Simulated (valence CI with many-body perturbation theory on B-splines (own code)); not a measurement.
Forbidden lines of Fm50+

Level of theory: valence CI with perturbative core correlation (CI+MBPT): four valence electrons over a frozen Dirac-Fock core [Kr] 4d10, a basis of 8 s, 8 p, 9 d, 9 f, 6 g, 3 h, 2 i functions for each j, with the one-electron correlation potential Σ1, the two-electron term Σ2, the three-electron term Σ3, Breit, model QED; selected CI, second order for the rest, scaled by the run's own slope (own B-spline code, finite nucleus).

The last digits are not significant, and no measured levels were compared; by estimate large intervals hold to a few tenths of a per cent, small ones and those within an open d or f shell to about a per cent. Core correlation moves these levels by up to 12000 cm⁻¹, and in measured spectra 5 to 20 % of such shifts remained as error; rates that hang on mixing are uncertain with them. Only levels of the ground parity were solved; by the run's estimate the other parity begins above the list, which can be wrong where configurations are misplaced.

Lines 51 to 100 of 120 in falling wavelength, among levels below 71.238 eV, chosen from the decays that carry over 1 % of a level's rate. Wavelengths and rates use the calculated energies. Weak lines are less certain than strong ones. Lines between different terms over intervals too small for the method are left out, as are lines whose strength nearly cancels. Branching is blank where the lifetime is uncertain.

Levels are named by their leading jj configuration (3d3/2^4 stands for four electrons in 3d with j = 3/2), which in mixed levels can hold well under half, so a name can repeat and another be missing. Letters in brackets count levels of one name in rising energy.

```csv
λ vac (nm),Upper,Lower,Type,A (s⁻¹),Branch %
62.37,(4f5/2^2 4f7/2^2) J=4 [a],(4f5/2^3 4f7/2) J=3 [b],M1,4.44e+03,1.7
62.36,(4f5/2^2 4f7/2^2) J=8 [a],(4f5/2^3 4f7/2) J=8,M1,8.04e+04,68.2
61.50,(4f5/2^3 4f7/2) J=2 [a],(4f5/2^4) J=2,M1,5.81e+04,99.9
61.37,(4f5/2^2 4f7/2^2) J=7 [a],(4f5/2^3 4f7/2) J=6 [a],M1,8.26e+04,61.8
61.29,(4f5/2^3 4f7/2) J=5 [c],(4f5/2^3 4f7/2) J=4 [a],M1,3.63e+03,22.6
61.14,(4f5/2^2 4f7/2^2) J=4 [b],(4f5/2^3 4f7/2) J=5 [b],M1,1.10e+04,9.1
60.25,(4f5/2^2 4f7/2^2) J=8 [a],(4f5/2^3 4f7/2) J=7,M1,3.74e+04,31.8
59.95,(4f5/2^3 4f7/2) J=3 [c],(4f5/2^3 4f7/2) J=4 [a],M1,4.27e+02,3.5
59.82,(4f5/2^3 4f7/2) J=4 [c],(4f5/2^3 4f7/2) J=5 [a],M1,3.34e+02,1.5
59.39,(4f5/2^2 4f7/2^2) J=2 [a],(4f5/2^3 4f7/2) J=3 [b],M1,4.14e+04,19.5
59.15,(4f5/2^3 4f7/2) J=3 [b],(4f5/2^4) J=2,M1,1.30e+05,94.0
58.90,(4f5/2^2 4f7/2^2) J=1 [a],(4f5/2^3 4f7/2) J=2 [b],M1,6.86e+04,48.6
58.74,(4f5/2^2 4f7/2^2) J=4 [a],(4f5/2^3 4f7/2) J=3 [a],M1,5.78e+04,21.6
58.44,(4f5/2^2 4f7/2^2) J=5 [b],(4f5/2^3 4f7/2) J=5 [b],M1,4.90e+04,51.6
58.32,(4f5/2^2 4f7/2^2) J=3 [a],(4f5/2^3 4f7/2) J=3 [b],M1,4.32e+03,2.2
57.78,(4f5/2^3 4f7/2) J=6 [b],(4f5/2^3 4f7/2) J=5 [a],M1,1.59e+04,87.9
57.69,(4f5/2^2 4f7/2^2) J=6 [b],(4f5/2^3 4f7/2) J=5 [b],M1,3.69e+04,47.8
57.53,(4f5/2^2 4f7/2^2) J=2 [b],(4f5/2^3 4f7/2) J=2 [b],M1,1.02e+05,60.4
56.20,(4f5/2^2 4f7/2^2) J=3 [a],(4f5/2^3 4f7/2) J=2 [a],M1,1.08e+05,56.0
56.09,(4f5/2^2 4f7/2^2) J=2 [a],(4f5/2^3 4f7/2) J=3 [a],M1,3.94e+04,18.6
55.45,(4f5/2^3 4f7/2) J=2 [b],(4f5/2^4) J=2,M1,2.20e+04,99.0
55.13,(4f5/2^2 4f7/2^2) J=3 [a],(4f5/2^3 4f7/2) J=3 [a],M1,6.03e+04,31.3
54.32,(4f5/2^2 4f7/2^2) J=6 [a],(4f5/2^3 4f7/2) J=5 [a],M1,2.18e+05,90.6
54.29,(4f5/2^3 4f7/2) J=4 [a],(4f5/2^4) J=4,M1,1.09e+05,99.7
54.03,(4f5/2^2 4f7/2^2) J=2 [b],(4f5/2^3 4f7/2) J=3 [b],M1,1.70e+04,10.0
53.98,(4f5/2^2 4f7/2^2) J=5 [a],(4f5/2^3 4f7/2) J=6 [a],M1,7.04e+03,3.6
52.20,(4f5/2^2 4f7/2^2) J=2 [b],(4f5/2^3 4f7/2) J=2 [a],M1,4.86e+04,28.6
52.01,(4f5/2^2 4f7/2^2) J=2 [a],(4f5/2^3 4f7/2) J=1 [a],M1,1.29e+05,61.0
51.81,(4f5/2^2 4f7/2^2) J=2 [c],(4f5/2^3 4f7/2) J=2 [b],M1,1.44e+04,7.1
51.81,(4f5/2^3 4f7/2) J=5 [c],(4f5/2^3 4f7/2) J=5 [a],M1,2.59e+03,16.1
51.63,(4f5/2^2 4f7/2^2) J=9,(4f5/2^3 4f7/2) J=8,M1,9.02e+04,99.7
51.44,(4f5/2^2 4f7/2^2) J=4 [b],(4f5/2^3 4f7/2) J=3 [b],M1,3.73e+04,30.7
51.12,(4f5/2^2 4f7/2^2) J=4 [a],(4f5/2^3 4f7/2) J=4 [a],M1,1.52e+05,57.0
50.07,(4f5/2^2 4f7/2^2) J=5 [a],(4f5/2^3 4f7/2) J=4 [a],M1,1.21e+05,62.4
49.23,(4f5/2^2 4f7/2^2) J=8 [b],(4f5/2^3 4f7/2) J=7,M1,4.47e+04,97.2
49.08,(4f5/2^2 4f7/2^2) J=3 [b],(4f5/2^3 4f7/2) J=2 [b],M1,1.66e+04,19.6
48.95,(4f5/2^2 4f7/2^2) J=2 [c],(4f5/2^3 4f7/2) J=3 [b],M1,4.17e+04,20.5
48.95,(4f5/2^2 4f7/2^2) J=4 [b],(4f5/2^3 4f7/2) J=3 [a],M1,3.78e+04,31.2
48.79,(4f5/2^2 4f7/2^2) J=1 [a],(4f5/2^3 4f7/2) J=1 [a],M1,7.17e+04,50.8
48.36,(4f5/2^2 4f7/2^2) J=3 [a],(4f5/2^3 4f7/2) J=4 [a],M1,7.90e+03,4.1
47.71,(4f5/2^3 4f7/2) J=3 [a],(4f5/2^4) J=4,M1,3.88e+04,85.7
47.45,(4f5/2^2 4f7/2^2) J=2 [c],(4f5/2^3 4f7/2) J=2 [a],M1,6.25e+04,30.8
46.69,(4f5/2^2 4f7/2^2) J=2 [c],(4f5/2^3 4f7/2) J=3 [a],M1,5.70e+04,28.0
46.50,(4f5/2^2 4f7/2^2) J=3 [b],(4f5/2^3 4f7/2) J=3 [b],M1,1.46e+04,17.3
46.47,(4f5/2^2 4f7/2^2) J=4 [c],(4f5/2^3 4f7/2) J=3 [b],M1,1.53e+05,79.9
46.22,(4f5/2^2 4f7/2^2) J=6 [b],(4f5/2^3 4f7/2) J=7,M1,1.52e+03,2.0
45.56,(4f5/2^3 4f7/2) J=3 [b],(4f5/2^4) J=4,M1,8.25e+03,6.0
45.14,(4f5/2^2 4f7/2^2) J=3 [b],(4f5/2^3 4f7/2) J=2 [a],M1,1.87e+04,22.1
45.14,(4f5/2^2 4f7/2^2) J=7 [b],(4f5/2^3 4f7/2) J=8,M1,2.92e+04,
44.89,(4f5/2^2 4f7/2^2) J=5 [b],(4f5/2^3 4f7/2) J=6 [a],M1,3.67e+04,38.7
```

Timing: the calculation behind this took 4.4 min (wall time) on one thread of Intel Xeon at 2.3 GHz. The host was shared, so the time is rough.
